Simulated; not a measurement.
Reaction (redistribution): `[SiH3]O[SiH](Cl)Cl` + `C[SiH](O)S` → `O[SiH]([SiH3])S` + `CO[SiH](Cl)Cl`

Gas-phase electronic energies from the program, PBE0-D4/def2-TZVP geometries. CCSD(T)/CBS adds triple-zeta CCSD(T) − MP2 to the extrapolated MP2 energy (def2 sets, frozen cores). DFT in def2-TZVPP. B3LYP here is the variant with VWN-RPA as its local correlation; programs differ in this. HSE06 is defined as in plane-wave codes. One conformer a species, not always the lowest.

`[SiH3]O[SiH](Cl)Cl`:

```xyz
9

Si   -0.231    0.553    1.479
O     0.541    0.188    0.069
Si    0.423   -0.457   -1.398
Cl   -0.037   -2.438   -1.256
Cl   -1.054    0.473   -2.453
H     0.770    1.165    2.382
H    -0.777   -0.687    2.082
H    -1.331    1.510    1.208
H     1.696   -0.306   -2.113
```

`C[SiH](O)S`:

```xyz
10

C    -0.859    0.936   -0.538
Si    0.478    0.051    0.388
O     1.548   -0.465   -0.752
S    -0.258   -1.565    1.585
H    -1.595    1.350    0.154
H    -0.433    1.752   -1.127
H    -1.371    0.255   -1.221
H     1.134    0.917    1.404
H     2.242   -1.056   -0.457
H    -0.885   -2.177    0.565
```

`O[SiH]([SiH3])S`:

Z-matrix (Å, degrees):
```
Si
Si 1 2.335
S 1 2.148 2 108.2
O 1 1.647 2 106.3 3 121.4
H 1 1.489 2 113.2 3 -116.3
H 2 1.487 1 108.9 3 69.0
H 2 1.487 1 109.5 3 -50.2
H 2 1.487 1 111.0 3 -170.8
H 3 1.343 1 94.5 2 -141.6
H 4 0.959 1 117.6 2 -165.9
```

`CO[SiH](Cl)Cl`:

Z-matrix (Å, degrees):
```
C
O 1 1.415
H 1 1.093 2 110.8
H 1 1.093 2 110.9 3 121.5
H 1 1.090 2 107.7 3 -119.3
Si 2 1.613 1 126.6 3 -61.7
Cl 6 2.044 2 110.8 1 59.6
Cl 6 2.044 2 110.8 1 -59.5
H 6 1.467 2 107.9 1 -180.0
```

(1) Is it downhill or uphill in electronic energy at CCSD(T)/CBS, and by how much? (An estimate is asked.)

(2) What do these levels give: LDA (SPW92), BLYP-D4, B97M-V, B3LYP-D4, r2SCAN0-D4, B2PLYP, PBE, HSE06, RPA@PBE/def2-TZVPP, SCS-MP2/def2-TZVPP, SCS-MP2/def2-QZVPP, HF/CBS(def2)? (Best estimate.)

(3) What do rigid-rotor, harmonic-oscillator terms from PBE0-D4/def2-TZVP frequencies (298.15 K, 1 bar) make of the CCSD(T)/CBS value? (Estimate.)

Largest T1 diagnostic among the species: 0.012.

## Answers

(1) The program gave: Uphill: ΔE = +214.8 kJ/mol.

(2) The program gave: LDA (SPW92) 187.2, BLYP-D4 197.1, B97M-V 209.6, B3LYP-D4 206.0, r2SCAN0-D4 213.2, B2PLYP 214.2, PBE 183.9, HSE06 195.3, RPA@PBE/def2-TZVPP 205.2, SCS-MP2/def2-TZVPP 223.0, SCS-MP2/def2-QZVPP 225.1, HF/CBS(def2) 229.8 kJ/mol.

(3) Computed: ΔZPE = +0.8 kJ/mol, ΔH = +216.6 kJ/mol, ΔS = -4 J/(mol·K), ΔG = +217.9 kJ/mol. Modes under 50 cm⁻¹ make the entropy rough.

At CCSD(T), def2-SVP lies −24.8 kJ/mol from the extrapolated value and def2-TZVPP −2.1 kJ/mol. Leaving LDA and LC-ωPBE aside and taking each functional with its dispersion term where it has one, the values, not all of them listed here, spread over 34.7 kJ/mol, from revPBE-D4 to BHLYP-D4. LDA lies +3.2 kJ/mol from PBE without D4.

Wall times of runs on species here (9 to 10 atoms): BLYP-D4/def2-TZVPP single point (4 runs), 1.5 to 2.6 s each on 2 to 4 threads; LC-wPBE/def2-TZVPP single point (2 runs), 3.1 to 3.2 s each on 2 threads; PBE0-D4/def2-TZVPP single point (4 runs), 2.7 to 3.8 s each on 2 to 4 threads; r2SCAN0-D4/def2-TZVPP single point (4 runs), 4 to 6.5 s each on 2 to 4 threads; MP2/def2-QZVPP single point (4 runs), 15 to 24 s each on 2 to 4 threads; PBE0-D4/def2-TZVP vibrational analysis (4 runs), 99 s to 2.5 min each on 2 to 4 threads. They ran on various AMD EPYC and Arm Neoverse processors (where recorded). Some hosts were shared, so the times are rough. The program was a development build.
